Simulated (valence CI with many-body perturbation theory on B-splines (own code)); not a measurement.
# Fl L: what the settings do

Computed by configuration interaction combined with many-body perturbation theory (CI+MBPT): five valence electrons over a frozen Dirac-Fock core [Kr] 4d10 4f14, radial functions for each j: 6 s, 6 p, 5 d, 3 f, 1 g, with the one-electron correlation potential Σ1 (screened to all orders), the two-electron term Σ2, the three-electron term Σ3, Breit, model QED; selected single and double excitations, second order for the rest, scaled by the run's own slope (own B-spline code, finite nucleus).

The last digits are not significant, and no measured levels were compared; by estimate large intervals hold to a few tenths of a per cent, small ones and those within an open d or f shell to about a per cent. The list stops below the first excitations out of the core. The start configuration was taken from a lighter ion of the sequence.

The reference run has the lowest level (5s^2 5p1/2^2 5p3/2) J=3/2 and an ionisation energy of 2125.21 eV. Its largest variational space holds 10000 state functions.

Levels are named by their leading jj configuration (3d3/2^4 stands for four electrons in 3d with j = 3/2), which in mixed levels can hold well under half, so a name can repeat and another be missing.

Changed runs:
A. Breit term on → off; QED terms on → off
B. three-electron term on → off
C. averaging of valence orbitals over low configurations on → off; scale of Σ1 1 → 0; scale of Σ2 1 → 0; three-electron term on → off
D. Davidson iteration limit 60 → 3 (bad on purpose)

Excitation energies of the reference run in cm⁻¹, and shifts in cm⁻¹:

```
                     Level  Reference       A      B       C  D
(5s^2 5p1/2^2 5d3/2) J=3/2    1424650   +6575    -92    -917  0
(5s^2 5p1/2^2 5d5/2) J=5/2    1878860  +11167   -252   +1955  0
(5s^2 5p1/2 5p3/2^2) J=3/2    2405100  +26569   -603  -19158  0
(5s^2 5p1/2 5p3/2^2) J=5/2    2440530  +26771   -389  -17986  0
(5s^2 5p1/2 5p3/2^2) J=1/2    2492130  +26405   -229  -16365  0
    Ionisation energy (eV)    2125.21   +2.39  +0.27   -3.44  0
```

Run D: The Davidson iterations stopped at their limit.

Run times: 4 timed runs behind this (1 unconverged or failed) lasted 83 to 86 s of wall time each, on one thread of Intel Xeon Platinum 8175M (Skylake/Cascade Lake). The hosts were shared with other jobs, which can slow a run.
